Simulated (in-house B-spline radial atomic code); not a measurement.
Spin-orbit splittings of orbital energies (j = l + 1/2 less j = l - 1/2) and ratios of mean radii (lower j over upper j) along the 60-electron series, configuration [Kr] 4d10 4f14. Computed with an all-electron radial atomic-structure program (B-spline basis): Dirac-Hartree-Fock, average of the configuration, finite nuclei.

| ion | Z | splitting of 4d (eV) | radius ratio of 4d | splitting of 3p (eV) | radius ratio of 3p | splitting of 3d (eV) | radius ratio of 3d |
| --- | --- | --- | --- | --- | --- | --- | --- |
| Po24+ | 84 | 27.325 | 0.97563 | 561.11 | 0.90594 | 117.64 | 0.96825 |
| At25+ | 85 | ? | ? | ? | ? | ? | ? |
| Rn26+ | 86 | 31.225 | 0.97479 | 632.45 | 0.90075 | 131.52 | 0.96666 |
| Fr27+ | 87 | 33.329 | 0.97435 | 670.97 | 0.89807 | 138.92 | 0.96585 |
| Ra28+ | 88 | ? | ? | ? | ? | ? | ? |
| Ac29+ | 89 | 37.862 | 0.97345 | 754.19 | 0.89254 | 154.67 | 0.9642 |

Task: Fill in the row of At25+.

Result: splitting of 4d (eV): 29.225; radius ratio of 4d: 0.97521; splitting of 3p (eV): 595.87; radius ratio of 3p: 0.90337; splitting of 3d (eV): 124.43; radius ratio of 3d: 0.96746.

Task: Fill in the row of Ra28+.

Result: splitting of 4d (eV): 35.54; radius ratio of 4d: 0.9739; splitting of 3p (eV): 711.51; radius ratio of 3p: 0.89533; splitting of 3d (eV): 146.63; radius ratio of 3d: 0.96503.

Task: With what power of Z does the column «splitting of 3d (eV)» change over this range?

Result: A fit of the logarithm of its size against log Z from Z = 84 to 89 has slope 4.73. An unscreened hydrogenic electron would give 4 at low Z; screening and relativity both raise the apparent power.

Timing: 6 timed runs behind this took 0.74 to 1.5 s of wall time each (median 1.5 s), on one thread (processor not recorded).
